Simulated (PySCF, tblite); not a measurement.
C₆H₁₁PSe.
Structure used (GFN2-xTB), in Å, numbered top down from 1:
```xyz
19
C6H11PSe angstrom
Se     0.2613    0.2548    3.4984
P      0.1129    0.0869    1.4269
C     -1.0060   -1.1608    0.6575
C     -1.1864   -0.6661   -0.7874
C     -0.3132    0.5845   -0.9799
C      1.1739    0.1962   -1.0268
C      1.6104   -0.2077    0.3914
C     -0.4853    1.4105    0.2906
H     -0.5536   -2.1523    0.7213
H     -1.9457   -1.1893    1.2130
H     -2.2315   -0.4082   -0.9663
H     -0.9096   -1.4364   -1.5075
H     -0.6019    1.1220   -1.8859
H      1.3321   -0.6166   -1.7359
H      1.7581    1.0520   -1.3692
H      1.9117   -1.2541    0.4705
H      2.4343    0.4022    0.7670
H      0.1472    2.2977    0.3227
H     -1.5185    1.6940    0.4921
```

Jobs on this species (19 atoms, 96 electrons) with PySCF (density fitting) and tblite. Hardware of each: an Arm Neoverse N1 with one thread, on a shared host. Other jobs ran on the host; a repeat could differ by tens of per cent or more.

| level and settings | work | basis functions | SCF cycles | wall time |
| --- | --- | --- | --- | --- |
| PBE0/pcSseg-1 | shieldings, ring-centre shieldings, charges and field gradients | 222 | ? | ? |
| GFN2-xTB | L-BFGS relaxation | – | – | – |
| GFN2-xTB | Hessian by finite differences | – | – | – |

Q: Fill in the missing figures.

A: 
- PBE0/pcSseg-1; shieldings, ring-centre shieldings, charges and field gradients: 85 s, 12 SCF cycles
